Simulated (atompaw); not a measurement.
Building the PAW (atompaw) potential for radium (Ra) (LDA (PW92), scalar-relativistic).

* Element: Ra (Z = 88)
* Generator: atompaw 4.2.0.5
* Type: PAW
* Functional: LDA (PW92)
* Relativity: scalar-relativistic
* Frozen core: [Xe] 4f14 5d10
* Valence charge: 10
* Reference configuration: 6s2 6p6 6d0 7s2 7p0
* Partial waves: 6s (bound): rc 1.90 bohr; 7s (bound): rc 3.00 bohr; 6p (bound): rc 3.00 bohr; 7p (bound, empty): rc 3.00 bohr; 6d (bound, empty): rc 3.00 bohr; 6d channel at 1 Ry: rc 3.00 bohr
* Local potential: troulliermartins scheme with l = 3 at 0 Ry, radius 2.15 bohr
* Core correction: smooth core density matched at 1.65 bohr
* Augmentation charge: sinc compensation charge, radius 2.80 bohr; PAW radius 3.00 bohr; waves and projectors: custom polynom2 7 10 vanderbiltortho

Estimate the cutoffs (Ry, on a coarse ladder) from which the occupation-weighted sum of valence levels, in a spherical-Bessel basis at the reference potential, stays within 10 and 1 mRy of its value at 400 Ry.

30 Ry and 35 Ry.

Does the potential have ghost states?

Ghost states, extra bound levels that the all-electron valence spectrum of the same l lacks: s at -50.2 eV, p at -15.2 eV. A true bound ghost makes a file unfit for plane-wave use.

Is the overlap operator S = 1 + Σ q|β⟩⟨β| positive definite (Bessel basis up to 400 Ry)?

Yes: its lowest eigenvalue is 0.41 (s channel).

Cost: the atompaw run behind this took 9.9 s (wall time) on one thread (processor not recorded).
